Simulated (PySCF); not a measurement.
**Computed structure and properties of Nd(CH3)3**

System: Nd(CH3)3 (singlet in the valence; each metal's 4f electrons, 3 of them, lie in its core potential, out of spins and levels); start: displaced along the imaginary mode (C3). Method: PySCF 2.14.0, RKS r2SCAN, Nd lcecp-1-SVP with ECP49, C def2-SVP, H def2-SVP; non-relativistic Hamiltonian with scalar-relativistic core potentials where named; density fitting; no spin-orbit coupling.

Input of the relaxation:

```python
mol = gto.M(atom='''
Nd    -0.00000    -0.00000     0.03342
C      2.45349    -0.02840    -0.11214
H      2.91653     0.66463    -0.86992
H      2.81946     0.35949     0.88666
H      2.93877    -1.02493    -0.25000
C     -1.20215     2.13898    -0.11214
H     -2.03386     2.19348    -0.86992
H     -1.72106     2.26198     0.88666
H     -0.58177     3.05751    -0.25000
C     -1.25134    -2.11059    -0.11214
H     -0.88268    -2.85811    -0.86992
H     -1.09840    -2.62147     0.88666
H     -2.35700    -2.03259    -0.25000''',
    basis={'Nd': 'lcecp-1-SVP', 'C': 'def2-SVP', 'H': 'def2-SVP'},
    ecp={'Nd': 'lcecp-1-SVP'},
    charge=0, spin=0)
mf = dft.RKS(mol, xc='R2SCAN')
mf.grids.atom_grid = (50, 194)  # f atoms: unpruned, at least (60, 302)
mf = mf.density_fit()  # fitting sets: Nd AutoAux, C def2-universal-JKFIT, H def2-universal-JKFIT
mf.conv_tol = 1e-08; mf.max_cycle = 55
mf.kernel(dm0)  # dm0: converged density of the start geometry
# quasi-Newton relaxation in Cartesian coordinates to a largest gradient under 0.00045 Eh/bohr, steps kept in the point group
```

Run from Python with OMP_NUM_THREADS=2; the lines above give its settings. Where DIIS fails, smearing, a level shift and second-order steps follow.
It took 3 min on 2 threads of AMD EPYC 7R13 Processor (Zen 3) (shared host), from the converged density of the start.

Course of the relaxation:

```tsv
step	energy above end (eV)	largest force component within the symmetry (eV/Å)
0	0.2529	0.465
1	0.2080	0.189
2	0.1841	0.203
3	0.1359	0.392
4	0.1171	0.404
5	0.0724	0.295
6	0.0400	0.183
7	0.0328	0.277
16	0.0011	0.034
17	0.0007	0.021
18	0.0004	0.021
19	0.0001	0.015
20	0.0000	0.013
21	0.0000	0.006
```
(The steps between are left out.)

Relaxed geometry (C3):

```xyz
13

Nd    0.0000    0.0000    0.9546
C     2.2151    0.0033   -0.0252
H     2.2857    0.7740   -0.8181
H     3.0334    0.2182    0.6925
H     2.4567   -0.9671   -0.5016
C    -1.1105    1.9167   -0.0252
H    -1.8132    1.5924   -0.8181
H    -1.7057    2.5179    0.6925
H    -0.3908    2.6111   -0.5016
C    -1.1047   -1.9200   -0.0252
H    -0.4725   -2.3665   -0.8181
H    -1.3277   -2.7361    0.6925
H    -2.0659   -1.6441   -0.5016
```

| contact | Å |
| --- | --- |
| Nd1–C2 (CH3) | 2.422 |
| Nd1–C6 (CH3) | 2.422 |
| Nd1–C10 (CH3) | 2.422 |

On the finer grid (75, 302):

| Quantity | Value |
| --- | --- |
| HOMO | -5.16 eV |
| LUMO | -1.75 eV |
| Dipole about the centre of mass | 4.64 D |
| Set of Mulliken populations of Nd1 outside the core potential | s 2.36, p 6.11, d 1.46, f 0.03 |
| D3(BJ) dispersion energy (not in the energies) | -0.066 eV |

```
atom  Mulliken (e)  Löwdin (e)  spin (e)
 Nd1          1.04        0.69      0.00
  C2         -0.51       -0.36      0.00
  H3          0.06        0.05      0.00
  H4          0.04        0.04      0.00
  H5          0.06        0.05      0.00
  C6         -0.51       -0.36      0.00
  H7          0.06        0.05      0.00
  H8          0.04        0.04      0.00
  H9          0.06        0.05      0.00
 C10         -0.51       -0.36      0.00
 H11          0.06        0.05      0.00
 H12          0.04        0.04      0.00
 H13          0.06        0.05      0.00
```

The 4f levels lie in the core potential and are missing. Their spin isn't counted.

No frequency check is given for this geometry.

Taking off one CH3 (charge -1, singlet; the rest: singlet) in vacuum, both parts rigid, costs 9.17 eV; the small basis without counterpoise inflates it. Most of it is the attraction of opposite charges; other ways to part are cheaper, and one spin state was tried for the rest.

Rigid scan of CH3 along the line from its metal:

(distance to C2 (Å), energy (eV)): (2.12, 0.546), (2.22, 0.213), (2.32, 0.047), (2.42, 0.000), (2.52, 0.038), (2.62, 0.135), (2.82, 0.435), (3.12, 0.991), (3.52, 1.720), (4.02, 2.470)

One start shape was tried, so this needn't be the lowest isomer.

An lcecp potential fixes the number of 4f electrons, so in runs with it no electron can move into or out of that shell.
